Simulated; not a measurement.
The numbers below are computed, except where a source is named.
Question: Coulomb parameter of the 4f shell of the gadolinium ion Gd+ in the model configuration [Xe] 4f6.5 5d1 6s1.5, as a second difference U = [E(n + 0.5) + E(n - 0.5) - 2 E(n)] / (0.5)^2 with all orbitals relaxed. "Bare": the charge of the atom changes with n. "Screened": the 6s shell takes up the change at fixed total charge, which measures U(4f,4f) + U(6s,6s) - 2 U(4f,6s). Level of theory: Dirac Kohn-Sham, PBE, spin-unpolarised, spherical densities, finite nucleus; open shells are shared between the two j in proportion to 2j + 1; Fermi nuclear charge, rms radius 5.1569 fm (a radial shooting solver on a logarithmic mesh with Libxc functionals). Estimate both.

Answer: U(bare) = 16.401 eV, U(screened by 6s) = 7.797 eV, against the Slater integral F0(4f,4f) = 30.120 eV with frozen orbitals.

Timing: 5 timed runs behind this needed 0.16 to 0.17 s of wall time each (median 0.16 s), on one thread (processor not recorded).
